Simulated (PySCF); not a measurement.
Property card for `[O+]#[C-]->[Mo](<-[C-]#[O+])(<-[C-]#[O+])(<-[C-]#[O+])(<-[C-]#[O+])<-[c-]1[nH]cc[nH+]1` (Mo(IH)(CO)5)

Compound: Mo(IH)(CO)5, C8H4MoN2O5 (singlet state).
Bonds: Mo1–C2, Mo1–C11, Mo1–C13, Mo1–C15, Mo1–C17, Mo1–C19, C2–N3, C2–N6, N3–C4, C4–C5, C5–N6, C11–O12, C13–O14, C15–O16, C17–O18, C19–O20. Hydrogens: H7 on N3; H8 on C4; H9 on C5; H10 on N6.

PBE0-D3(BJ)/def2-SVP geometry optimisation, gas phase, def2 core potentials past Kr (PySCF):

| Property | Result |
| --- | --- |
| Point group | C2 |
| Rotational constants A, B, C | 0.559, 0.360, 0.347 GHz |

CAM-B3LYP/def2-SVPD ground state and vertical TDDFT (core frozen in the response) (PySCF):

| Item | Value |
| --- | --- |
| Dipole moment | 7.86 D |
| HOMO energy | -7.05 eV |
| LUMO energy | -0.33 eV |
| HOMO–LUMO gap | 6.72 eV |
| Lowest singlet excitation | 3.49 eV (355 nm, f = 0.010) |
| Strongest line among the 10 lowest singlet transitions | S7 at 3.89 eV (319 nm, f = 0.021) |
| Lowest triplet excitation (Tamm–Dancoff) | 3.11 eV |
| Static isotropic polarisability | 177.0 au |

**PBE0/pcSseg-1 (def2-TZVP on Mo) ground state and GIAO shieldings (PySCF)**

| Property | Result |
| --- | --- |
| Lowest Mulliken atomic charge | -0.70 e on Mo1 |
| Highest Mulliken atomic charge | +0.36 e on C2 |
| 13C chemical shifts (computed TMS as zero) by class | 222.9 (C11), 219.5 (C13/C15/C17/C19), 198.3 (C2), 121.7 (C4/C5) ppm |
| 1H chemical shifts (computed TMS as zero) by class | 8.42 (H7/H10), 6.96 (H8/H9) ppm |
| Mayer bond orders between heavy atoms | Mo1–C2 0.56, Mo1–C11 1.02, Mo1–C13 0.93, Mo1–C15 0.94, Mo1–C17 0.95, Mo1–C19 0.94, C2–N3 1.17, C2–N6 1.17, N3–C4 1.11, C4–C5 1.65, C5–N6 1.11, C11–O12 2.19, C13–O14 2.21, C15–O16 2.21, C17–O18 2.20, C19–O20 2.20 |

Monoisotopic mass from the formula: 305.9174 u.

A dipole of 7.86 D is allowed in C2, and pure rotational transitions are dipole-allowed. No computed singlet falls in the visible range (750 to 380 nm, 1.65 to 3.26 eV); S1 lies 0.23 eV above its blue end. S1 lies 3.23 eV below the HOMO–LUMO gap; its leading configuration is HOMO→LUMO, weight 0.79. In wavenumbers S1 is 28200 cm⁻¹ (1 eV = 8065.54 cm⁻¹). The largest Löwdin shares of the HOMO are 0.49 on Mo1, 0.07 on C11, 0.06 on O12 and 0.04 on C15. With B = h/(8π²I), that is 505.379 GHz u Å² over I, the principal moments of inertia are 903.3, 1402.5 and 1457.4 u Å² (most abundant isotopes). The dipole matches unit charges of opposite sign 1.64 Å apart (1 e·Å = 4.8032 D). The rotational constants make it an asymmetric top with κ = (2B − A − C)/(A − C) = -0.9, nearer the prolate limit (−1).

Atoms past krypton carry effective core potentials; spin–orbit coupling is left out. Atoms bound to Mo lack the heavy atom's spin–orbit term in their shielding, so their NMR values are less reliable.

Wall times with 20 atoms in the input: PBE0/pcSseg-1 Mo:def2-TZVP NMR shielding, 2.2 min; TDDFT CAM-B3LYP/def2-SVPD, 3.8 min; PBE0-D3(BJ)/def2-SVP geometry optimisation, 8.9 min. They ran on 2 threads of Intel Xeon Platinum 8259CL. This isn't a like-for-like benchmark. The hosts were shared, so the times are rough.
